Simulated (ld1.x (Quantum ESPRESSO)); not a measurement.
barium (Ba): TM semilocal pseudisation with revPBE, scalar-relativistic reference atom.

Ba (Z = 56), norm-conserving Troullier–Martins (semilocal form), made with ld1.x (Quantum ESPRESSO) 7.5 (revPBE, scalar-relativistic). Core [Kr] 4d10, reference 5s2 5p6 5d0 6s2 6p0. Waves: 5s (bound): rc 1.60 bohr; 5d (bound, empty): rc 2.95 bohr; 5p (bound): rc 2.45 bohr. Local part: the p channel. Core correction: Bessel-smoothed model core, default radius (core density twice the valence density).

Occupied shells without a wave of their own: 6s. They enter only through the test configuration that unscreens the potential, and ld1.x also counts them in the model core charge.

**Question.** Does the generator finish with these settings?

**Answer.** Yes, a potential is produced.

**Question.** Estimate the cutoffs (Ry, on a coarse ladder) from which the occupation-weighted sum of valence levels, in a spherical-Bessel basis at the reference potential, stays within 10 and 1 mRy of its value at 400 Ry.

**Answer.** 40 Ry and 80 Ry.

**Question.** Which valence shell sets the plane-wave cutoff?

**Answer.** 5s: its level needs 50 Ry to come within 1 mRy, against 40 Ry for 6s.

Its largest configuration-test error is -662 meV (5s2 5p6 5d0 6s0 6p0). 4 of 7 tests not solved or not reliable. Not counted: 5s2 5p6 5d0 6s1.5 6p0 (solver errors, printed error -13.3 eV); 5s2 5p6 5d0.5 6s1.5 6p0 (pseudo-atom not self-consistent, printed error -11.0 eV); 5s2 5p6 5d0 6s1 6p0 (solver errors, printed error -10.5 eV); 1 more.

ld1.x takes every shell without a wave as core, so the model core holds the 6s electrons as well and exchange and correlation see them twice. This cancels in the reference configuration, but the file is broken for other ones, and its errors say nothing about a proper core correction.

Cost: the run behind this needed 2.7 s on one thread (processor not recorded).
